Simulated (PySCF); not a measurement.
**A fit for the 29Si shielding**

GIAO PBE0/pcSseg-1 on GFN2-xTB geometries (PySCF, gas phase, non-relativistic):

```tsv
SMILES	Hirshfeld charge (e) of Si	σ(Si) (ppm)
[H]/N=C\CC[SiH2]C(Cl)Cl	0.321	378.2
CC(=S)CC[SiH2]C(Cl)Cl	0.311	380.5
ClCCC[SiH2]C(Cl)Cl	0.328	376.2
CC[SiH2]C(Cl)Cl	0.327	375.1
ClCC[SiH2]C(Cl)Cl	0.307	375.9
FC(F)(F)CC[SiH2]C(Cl)Cl	0.300	376.0
COC(=O)CC[SiH2]C(Cl)Cl	0.279	397.1
C/N=C\CC[SiH2]C(Cl)Cl	0.320	378.0
ClC(Cl)CC[SiH2]C(Cl)Cl	0.334	374.4
CCCC[SiH2]C(Cl)Cl	0.325	377.2
SCC[SiH2]C(Cl)Cl	0.334	380.5
```

Q: Fit σ(Si) as a line in the Hirshfeld charge of Si. How well does it hold?

A: σ = 466.1 − 274.9 x, with x in e; correlation -0.72, rms deviation 4.2 ppm, largest 7.7 ppm at `COC(=O)CC[SiH2]C(Cl)Cl`. A charge says how many electrons sit at the atom, not how easily they circulate, so such a line holds only within like compounds.

Q: A further member, `FCCC[SiH2]C(Cl)Cl`, has x = 0.327. What does the line predict, and what does the calculation give?

A: The line gives 376.2 ppm; the calculation 376.1 ppm, a difference of -0.1 ppm, within the usual scatter of the fit.

Run times: 12 timed runs behind this (PBE0/pcSseg-1 NMR shielding; inputs of 14 to 20 atoms) needed 37 s to 1.9 min of wall time each (median 67 s), on one thread of Arm Neoverse N1 or Arm Neoverse V1. The hosts were shared, so the times are rough.
